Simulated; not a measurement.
Values are calculated unless marked as measured or tabulated.
All-electron atom: Cf45+ in [Kr] 4d10 4f7 (the NIST ground configuration).

Code: a radial shooting solver on a logarithmic mesh with Libxc functionals. Model: scalar-relativistic Kohn-Sham, PBEsol, spin-polarised, spherical densities, finite nucleus; open shells are filled with parallel spins first (spin-orbit coupling, left out, can overturn this in heavy ions); Fermi nuclear charge, rms radius 5.84 fm (estimated from 0.836 A^(1/3) + 0.57 fm).

Energy parts (eV):
total: -861638.19
kinetic: 1047843.01
electron-nucleus: -2105087.44
Hartree: 207699.91
exchange-correlation: -12093.67

Orbitals (lengths in bohr, moments of r in powers of bohr; r(90%) holds 90 % of the orbital's charge):
orbital	occ.	eigenvalue (eV)	<r^2>	<r>	r(90%)
1s down	1	-137362.7	0.0002180	0.01240	0.0231
1s up	1	-137362.7	0.0002180	0.01240	0.0231
2s up	1	-27867.58	0.003227	0.05199	0.0815
2s down	1	-27867.02	0.003227	0.05199	0.0815
2p up	3	-22973.12	0.002990	0.04935	0.0809
2p down	3	-22972.58	0.002990	0.04934	0.0809
3s up	1	-8565.764	0.02056	0.1339	0.197
3s down	1	-8553.909	0.02052	0.1338	0.197
3p up	3	-7222.637	0.02255	0.1394	0.208
3p down	3	-7209.788	0.02250	0.1392	0.208
3d up	5	-6174.765	0.01883	0.1271	0.196
3d down	5	-6164.674	0.01877	0.1269	0.196
4s up	1	-3510.993	0.08788	0.2793	0.397
4s down	1	-3494.328	0.08811	0.2797	0.398
4p up	3	-3049.473	0.1014	0.2992	0.429
4p down	3	-3034.250	0.1017	0.2997	0.429
4d up	5	-2640.763	0.1047	0.3025	0.442
4d down	5	-2625.603	0.1052	0.3032	0.443
4f up	7	-2251.820	0.09069	0.2822	0.423
4f down	0	-2233.704	0.09135	0.2832	0.425

The highest occupied level is 4f up at -2251.8 eV. The density falls to 0.001 e/bohr^3 at r = 0.91 bohr. Spin moment in Bohr magnetons: 7. Summed over all electrons, <r^2> = 2.859 bohr^2, which gives a Langevin (diamagnetic) susceptibility term of -2.26 x 10^-6 cm^3/mol.

The calculation behind this took 0.19 s of wall time on one thread (processor not recorded).
